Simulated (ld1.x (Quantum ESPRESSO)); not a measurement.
# Es (Z = 99): PAW pseudisation with PBE, scalar-relativistic reference atom.

einsteinium, PAW, made with ld1.x (Quantum ESPRESSO) 7.5 (PBE, scalar-relativistic). Core [Xe] 4f14 5d10 5f10, reference 6s2 6p6 6d1 7s1.5 7p0 (charge +0.5). Waves: 6s (bound): rcut 1.90, rcutus 2.10 bohr; 7s (bound): rcut 1.90, rcutus 2.10 bohr; 6p (bound): rcut 2.40, rcutus 2.95 bohr; 7p (bound, empty): rcut 2.40, rcutus 2.95 bohr; 6d (bound): rcut 2.55, rcutus 3.50 bohr; 6d channel at 0.1 Ry: rcut 2.55, rcutus 3.50 bohr. Local part: all-electron potential smoothed inside 1.60 bohr (lloc = -2). Core correction: Bessel-smoothed model core inside 1.40 bohr. Augmentation charge: PSQ, inside the norm-conserving radii.

(1) Is the overlap operator S = 1 + Σ q|β⟩⟨β| positive definite (Bessel basis up to 400 Ry)?

Results:

(1) No: its lowest eigenvalue is -0.176, in the p channel, so the generalised eigenproblem breaks down once the basis is large enough.

Its largest configuration-test error is +30 meV (6s2 6p6 6d1 7s0 7p2). 1 of 7 tests not solved or not reliable. Not counted: 6s2 6p5 6d1 7s2 7p0 (solver errors, printed error -598 eV).

The ghost test of this file was not conclusive. Its overlap operator is not positive definite in a basis up to 400 Ry (lowest eigenvalue s -0.0026, p -0.18), so the file is unfit for use: the generalised eigenproblem breaks down once the basis is large enough, and its test numbers describe a broken file.

The calculation behind this needed 3.3 s of wall time on one thread (processor not recorded).
